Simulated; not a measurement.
Several settings on one geometry of `CCC(CC(C)C(=O)OC)C(=O)OC` (that of the charge 0 singlet, PBE-D4/def2-SVP). The program on 6 threads of Intel Xeon on a shared host; times are rough.

Cartesian coordinates in Å:
```
C -0.8142 -2.0497 1.0521
C -1.0298 -1.6441 -0.4076
C -1.0240 -0.1128 -0.6632
C 0.2383 0.6030 -0.1598
C 1.5669 0.0496 -0.7228
C 1.7311 0.2671 -2.2270
C 2.7215 0.6820 0.0428
O 3.5124 1.4964 -0.3933
O 2.7537 0.2259 1.3244
C 3.7681 0.7974 2.1567
C -2.2533 0.4989 -0.0056
O -2.2810 1.0637 1.0726
O -3.3614 0.2944 -0.7651
C -4.5876 0.7673 -0.1952
H -1.5620 -1.5808 1.7234
H 0.1876 -1.7508 1.4221
H -0.8963 -3.1486 1.1697
H -0.2495 -2.1078 -1.0488
H -1.9964 -2.0449 -0.7782
H -1.1463 0.0364 -1.7564
H 0.1667 1.6828 -0.4110
H 0.2527 0.5529 0.9463
H 1.6128 -1.0363 -0.4902
H 2.6914 -0.1478 -2.5900
H 1.7298 1.3494 -2.4658
H 0.9123 -0.2180 -2.7941
H 3.6935 0.2811 3.1302
H 4.7740 0.6500 1.7141
H 3.6058 1.8869 2.2872
H -5.3770 0.5474 -0.9359
H -4.5365 1.8567 0.0047
H -4.8032 0.2528 0.7635
```

Totals from different functionals, basis sets or treatments of relativity can't be compared as stabilities.

LC-ωPBE has ω = 0.4 bohr⁻¹. HSE06 is defined as in plane-wave codes, on full-range PBE exchange.

The spins typed aren't always the lowest for that charge.

Question: Give the basis size and estimate the energy, ⟨S²⟩, dipole and time of these runs.

```tsv
run	method	charge	state	further keys
1	RKS ωB97/6-31G	0	singlet	scf: {omitted_lower_state_checks: [starts]}; forces asked
2	UKS LC-ωPBE/def2-mTZVP	0	triplet	scf: {lower_state_search: off}; forces asked
3	RKS HSE06/6-31G	0	singlet	final_grid: {core_spheres: 5, valence_spheres: 4, degree: 11}; forces asked
```

Answer: 
```csv
run,functions,energy (Eh),⟨S²⟩,dipole (D),wall time
1,162,-692.4922,–,2.19,21 s
2,340,-692.4304,2.01,2.21,42 s
3,162,-691.7749,–,2.23,13 s
```
